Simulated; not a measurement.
Species: Pa. Configuration: [Rn] 5f2.5 7s1.5 7p1 (fractional occupations, a model configuration).

Method: scalar-relativistic Kohn-Sham, LDA (Slater exchange, Perdew-Wang correlation), spin-polarised, spherical densities, point nucleus; open shells are filled with parallel spins first (spin-orbit coupling, left out, can overturn this in heavy ions); computed with a radial shooting solver on a logarithmic mesh with Libxc functionals.

Energy parts (hartree):
total: -27192.2090
kinetic: 31867.0512
electron-nucleus: -68756.4909
Hartree: 10146.4455
exchange-correlation: -449.2148

Orbitals (lengths in bohr, moments of r in powers of bohr):
[
 {"orbital": "1s up", "occ.": "1", "eigenvalue (hartree)": "-4151.578", "<1/r>": "120.6", "<r^4>": "2.072e-07", "<r>": "0.01387", "<r^2>": "0.0002697"},
 {"orbital": "1s down", "occ.": "1", "eigenvalue (hartree)": "-4151.578", "<1/r>": "120.6", "<r^4>": "2.072e-07", "<r>": "0.01387", "<r^2>": "0.0002697"},
 {"orbital": "2s up", "occ.": "1", "eigenvalue (hartree)": "-773.0187", "<1/r>": "28.39", "<r^4>": "0.00002855", "<r>": "0.05825", "<r^2>": "0.004037"},
 {"orbital": "2s down", "occ.": "1", "eigenvalue (hartree)": "-773.0183", "<1/r>": "28.39", "<r^4>": "0.00002855", "<r>": "0.05825", "<r^2>": "0.004037"},
 {"orbital": "2p up", "occ.": "3", "eigenvalue (hartree)": "-644.4493", "<1/r>": "23.81", "<r^4>": "0.00002576", "<r>": "0.05414", "<r^2>": "0.003593"},
 {"orbital": "2p down", "occ.": "3", "eigenvalue (hartree)": "-644.4489", "<1/r>": "23.81", "<r^4>": "0.00002576", "<r>": "0.05414", "<r^2>": "0.003593"},
 {"orbital": "3s up", "occ.": "1", "eigenvalue (hartree)": "-194.3878", "<1/r>": "10.47", "<r^4>": "0.001009", "<r>": "0.1503", "<r^2>": "0.02587"},
 {"orbital": "3s down", "occ.": "1", "eigenvalue (hartree)": "-194.3813", "<1/r>": "10.47", "<r^4>": "0.001009", "<r>": "0.1503", "<r^2>": "0.02587"},
 {"orbital": "3p up", "occ.": "3", "eigenvalue (hartree)": "-158.6197", "<1/r>": "9.177", "<r^4>": "0.001196", "<r>": "0.1543", "<r^2>": "0.02765"},
 {"orbital": "3p down", "occ.": "3", "eigenvalue (hartree)": "-158.6130", "<1/r>": "9.178", "<r^4>": "0.001196", "<r>": "0.1543", "<r^2>": "0.02765"},
 {"orbital": "3d up", "occ.": "5", "eigenvalue (hartree)": "-127.1175", "<1/r>": "8.529", "<r^4>": "0.0009216", "<r>": "0.1403", "<r^2>": "0.02300"},
 {"orbital": "3d down", "occ.": "5", "eigenvalue (hartree)": "-127.1122", "<1/r>": "8.529", "<r^4>": "0.0009215", "<r>": "0.1403", "<r^2>": "0.02300"},
 {"orbital": "4s up", "occ.": "1", "eigenvalue (hartree)": "-49.11449", "<1/r>": "4.564", "<r^4>": "0.02057", "<r>": "0.3260", "<r^2>": "0.1199"},
 {"orbital": "4s down", "occ.": "1", "eigenvalue (hartree)": "-49.10942", "<1/r>": "4.564", "<r^4>": "0.02057", "<r>": "0.3260", "<r^2>": "0.1199"},
 {"orbital": "4p up", "occ.": "3", "eigenvalue (hartree)": "-37.42950", "<1/r>": "4.021", "<r^4>": "0.02851", "<r>": "0.3509", "<r^2>": "0.1398"},
 {"orbital": "4p down", "occ.": "3", "eigenvalue (hartree)": "-37.42482", "<1/r>": "4.021", "<r^4>": "0.02850", "<r>": "0.3509", "<r^2>": "0.1398"},
 {"orbital": "4d up", "occ.": "5", "eigenvalue (hartree)": "-25.51831", "<1/r>": "3.632", "<r^4>": "0.03602", "<r>": "0.3645", "<r^2>": "0.1528"},
 {"orbital": "4d down", "occ.": "5", "eigenvalue (hartree)": "-25.51324", "<1/r>": "3.632", "<r^4>": "0.03600", "<r>": "0.3644", "<r^2>": "0.1528"},
 {"orbital": "4f up", "occ.": "7", "eigenvalue (hartree)": "-12.81840", "<1/r>": "3.287", "<r^4>": "0.04261", "<r>": "0.3623", "<r^2>": "0.1540"},
 {"orbital": "4f down", "occ.": "7", "eigenvalue (hartree)": "-12.81131", "<1/r>": "3.287", "<r^4>": "0.04254", "<r>": "0.3623", "<r^2>": "0.1539"},
 {"orbital": "5s up", "occ.": "1", "eigenvalue (hartree)": "-10.82771", "<1/r>": "2.049", "<r^4>": "0.3793", "<r>": "0.6818", "<r^2>": "0.5196"},
 {"orbital": "5s down", "occ.": "1", "eigenvalue (hartree)": "-10.80417", "<1/r>": "2.051", "<r^4>": "0.3778", "<r>": "0.6812", "<r^2>": "0.5187"},
 {"orbital": "5p up", "occ.": "3", "eigenvalue (hartree)": "-7.23638", "<1/r>": "1.766", "<r^4>": "0.6303", "<r>": "0.7687", "<r^2>": "0.6633"},
 {"orbital": "5p down", "occ.": "3", "eigenvalue (hartree)": "-7.20551", "<1/r>": "1.769", "<r^4>": "0.6269", "<r>": "0.7678", "<r^2>": "0.6616"},
 {"orbital": "5d up", "occ.": "5", "eigenvalue (hartree)": "-3.43261", "<1/r>": "1.454", "<r^4>": "1.343", "<r>": "0.9093", "<r^2>": "0.9396"},
 {"orbital": "5d down", "occ.": "5", "eigenvalue (hartree)": "-3.39302", "<1/r>": "1.457", "<r^4>": "1.335", "<r>": "0.9076", "<r^2>": "0.9364"},
 {"orbital": "5f up", "occ.": "2.5", "eigenvalue (hartree)": "-0.12519", "<1/r>": "0.8380", "<r^4>": "33.53", "<r>": "1.642", "<r^2>": "3.484"},
 {"orbital": "5f down", "occ.": "0", "eigenvalue (hartree)": "-0.08127", "<1/r>": "0.8289", "<r^4>": "41.31", "<r>": "1.677", "<r^2>": "3.697"},
 {"orbital": "6s up", "occ.": "1", "eigenvalue (hartree)": "-1.72456", "<1/r>": "0.8701", "<r^4>": "9.373", "<r>": "1.512", "<r^2>": "2.553"},
 {"orbital": "6s down", "occ.": "1", "eigenvalue (hartree)": "-1.67743", "<1/r>": "0.8678", "<r^4>": "9.478", "<r>": "1.515", "<r^2>": "2.565"},
 {"orbital": "6p up", "occ.": "3", "eigenvalue (hartree)": "-0.87207", "<1/r>": "0.6905", "<r^4>": "23.32", "<r>": "1.870", "<r^2>": "3.938"},
 {"orbital": "6p down", "occ.": "3", "eigenvalue (hartree)": "-0.83145", "<1/r>": "0.6867", "<r^4>": "23.77", "<r>": "1.878", "<r^2>": "3.973"},
 {"orbital": "7s up", "occ.": "1", "eigenvalue (hartree)": "-0.19866", "<1/r>": "0.3122", "<r^4>": "497.3", "<r>": "4.013", "<r^2>": "18.12"},
 {"orbital": "7s down", "occ.": "0.5", "eigenvalue (hartree)": "-0.17002", "<1/r>": "0.3076", "<r^4>": "551.5", "<r>": "4.086", "<r^2>": "18.88"},
 {"orbital": "7p up", "occ.": "1", "eigenvalue (hartree)": "-0.07645", "<1/r>": "0.2182", "<r^4>": "2062", "<r>": "5.670", "<r^2>": "36.38"},
 {"orbital": "7p down", "occ.": "0", "eigenvalue (hartree)": "-0.05530", "<1/r>": "0.2042", "<r^4>": "2897", "<r>": "6.077", "<r^2>": "42.21"}
]

The highest occupied level is 7p up at -2.080 eV. The configuration is held as typed, so some empty levels lie below it. Summed over all electrons, <r^2> = 121.1 bohr^2, which gives a Langevin (diamagnetic) susceptibility term of -95.9 x 10^-6 cm^3/mol. The density falls to 0.001 e/bohr^3 at r = 5.61 bohr.

Run time: the calculation behind this took 0.27 s on one thread (processor not recorded).
